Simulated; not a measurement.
Reaction (redistribution): `[PH2][GeH2][SH]` + `CN1C[SiH2]1` → `PN1C[SiH2]1` + `[CH3][GeH2][SH]`

Computed with an electronic-structure code on PBE0-D4/def2-TZVP structures; ΔE is electronic, products minus reactants. CBS: MP2 limit from def2 TZ/QZ plus the TZ coupled-cluster correction, frozen cores. Functionals use def2-TZVPP. HSE06 is defined as in plane-wave codes. For Ge outer-core shells are correlated without core-valence functions, which leaves a few kJ/mol of doubt a bond. Scalar relativity is left out up to krypton. One conformer a species, not always the lowest.

```json
{"level": "CAM-B3LYP-D4", "ΔE (kJ/mol)": "-30.0"}
{"level": "HSE06", "ΔE (kJ/mol)": "-18.4"}
{"level": "CCSD(T)/def2-TZVPP", "ΔE (kJ/mol)": "-27.8"}
{"level": "HF/CBS(def2)", "ΔE (kJ/mol)": "-40.5"}
```

(1) What does CCSD(T)/CBS give? (An estimate is asked.)

Largest T1 diagnostic among the species: 0.013.

## Answers

(1) The program gave: -29.3 kJ/mol. The listed levels differ from it by -0.7, 10.9, 1.5, -11.2 kJ/mol.

From BLYP to BHLYP (50 % exact exchange), in def2-TZVPP and without D4, ΔE moves by −10.8 kJ/mol. Leaving LDA and LC-ωPBE aside and taking each functional with its dispersion term where it has one, the values, not all of them listed here, spread over 17.8 kJ/mol, from BHLYP-D4 to PBE-D4.

CCSD(T)/CBS has its own doubt, a few kJ/mol and more with outer-core shells, so smaller differences from it don't rank the levels.

Wall-clock times of runs on species here (8 to 11 atoms): PBE-D4/def2-TZVPP single point (4 runs), 2.1 to 3.7 s each; PBE0-D4/def2-TZVP vibrational analysis (4 runs), 91 s to 3.1 min each. They ran on 2 threads of various AMD EPYC, Arm Neoverse and Intel Xeon processors. The hosts were shared, so the times are rough. The program was a development build.
